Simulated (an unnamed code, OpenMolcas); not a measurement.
# C2H6BFN (SMILES [CH2]N(C)BF): the vertical energy of the quartet above the doublet, rung by rung

C2H6BFN has 11 atoms, charge 0, and is taken as a doublet. SMILES: `[CH2]N(C)BF`. The shape is that of a PBE0-D4/def2-TZVP optimisation. This is one conformer, not always the lowest.

Quantity: the vertical energy of the quartet above the doublet, in eV. The values are calculated.

| level | kind | program | value (eV) | CPU time (all runs) |
| --- | --- | --- | --- | --- |
| UHF/def2-SVP | Hartree–Fock | OpenMolcas | 6.75 | – |
| U-revPBE/def2-SVP | GGA | unnamed code | 7.13 | 44 s |
| UBLYP/def2-SVP | GGA | unnamed code | 7.19 | 44 s |
| UPBE/def2-SVP | GGA | unnamed code | 7.13 | 44 s |
| U-r2SCAN/def2-SVP | meta-GGA | unnamed code | 7.14 | 87 s |
| UBHLYP/def2-SVP | global hybrid | unnamed code | 7.40 | 38 s |
| UCAM-B3LYP/def2-SVP | range-separated hybrid | unnamed code | 7.50 | 54 s |
| UCCSD/def2-SVP | coupled cluster or CI | unnamed code | 7.61 | 4.3 min |

The values span 6.75 to 7.61 eV. CPU times are rough (shared hosts, several kinds of processor).
